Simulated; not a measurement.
Results at the PBE0-D4/def2-TZVP geometry: LUMO energy (B3LYP/def2-TZVPP) -0.74 eV; size of the dipole moment (B3LYP/def2-TZVPP) 1.04 D; LUMO energy (PBE0/def2-TZVPP) -0.55 eV.

Each molecule was computed in one conformer, which needn't be the lowest.

Q: Which molecule gave them?
A. `C[O][Zr]1234([CH3])([N](C)C)[C@@H]5[C@H]1[C@H]2[C@@]3([SiH3])[C@@H]54`
B. `C[N](C)[Zr]1234([F])([Cl])[C@@H]5[C@H]1[C@H]2[C@@]3(C)[C@@H]54`
C. `[F][Hf]1234([F])([Cl])[C@H]5[C@@H]1[C@@H]2[C@@H]3[C@H]54`
D. `[CH3][Hf]1234([NH2])([OH])[C@H]5[C@@H]1[C@@H]2[C@@H]3[C@H]54`

A: A. The others give `[CH3][Hf]1234([NH2])([OH])[C@H]5[C@@H]1[C@@H]2[C@@H]3[C@H]54`: -0.17, 1.90, 0.04; `C[N](C)[Zr]1234([F])([Cl])[C@@H]5[C@H]1[C@H]2[C@@]3(C)[C@@H]54`: -0.98, 3.42, -0.76; `[F][Hf]1234([F])([Cl])[C@H]5[C@@H]1[C@@H]2[C@@H]3[C@H]54`: -1.25, 3.54, -1.03.

B3LYP here is the variant with VWN-RPA as its local correlation; programs differ in this.

Wall-clock time of a run on species here: PBE0-D4/def2-TZVP vibrational analysis, 4.8 min. It ran on one NVIDIA H100 GPU, with 2 threads of AMD EPYC 7R13. Shared host and GPU; development build.
